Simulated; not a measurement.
`CCCCSC` + `OB(O)O[SiH3]` → `COB(O)O[SiH3]` + `CCCCS`  (substitution at a C–S bond)

Isolated molecules relaxed with PBE0-D4/def2-TZVP; ΔE leaves out vibrations. CCSD(T)/CBS adds triple-zeta CCSD(T) − MP2 to the extrapolated MP2 energy (def2 sets, frozen cores). DFT in def2-TZVPP. B3LYP here is the variant with VWN-RPA as its local correlation; programs differ in this. One conformer a species, not always the lowest.

| level | ΔE (kJ/mol) |
| --- | --- |
| PBE0-D4 | 63.4 |
| ωB97X-V | 58.6 |
| ωB97M-V | 61.5 |
| B3LYP | 53.9 |
| CCSD/def2-TZVPP | 57.7 |
| HF/def2-QZVPP | 47.4 |
| HF/CBS(def2) | 47.3 |
| CCSD/CBS(def2) | 61.5 |

Q: What does CCSD(T)/CBS give? (Best estimate.)

A: Computed: +63.2 kJ/mol. The listed levels differ from it by 0.2, -4.6, -1.7, -9.3, -5.5, -15.8, -15.9, -1.7 kJ/mol.

Largest T1 diagnostic among the species: 0.012.

In def2-TZVPP, CCSD(T) changes the Hartree–Fock value by +11.3 kJ/mol (the triples alone add +1.7 kJ/mol) and MP2 changes it by +19.8 kJ/mol. The D4 term adds +4.5 kJ/mol with B3LYP and +2.5 kJ/mol with PBE0; it sums over pairs of atoms, weighted by their polarisabilities, and B3LYP, whose exchange is more repulsive, gets the larger term.

CCSD(T)/CBS has its own doubt, a few kJ/mol and more with outer-core shells, so smaller differences from it don't rank the levels.

Wall times of runs on species here (10 to 18 atoms): PBE0-D4/def2-TZVPP single point (4 runs), 2.2 to 4.6 s each on 2 to 4 threads, plus one NVIDIA H100 GPU for 2 of the runs; PBE0-D4/def2-TZVP vibrational analysis (2 runs), 1.9 to 4.7 min each on 4 threads. They ran on AMD EPYC 7R13 or Arm Neoverse V1. The hosts and some GPUs were shared, and the program was a development build.
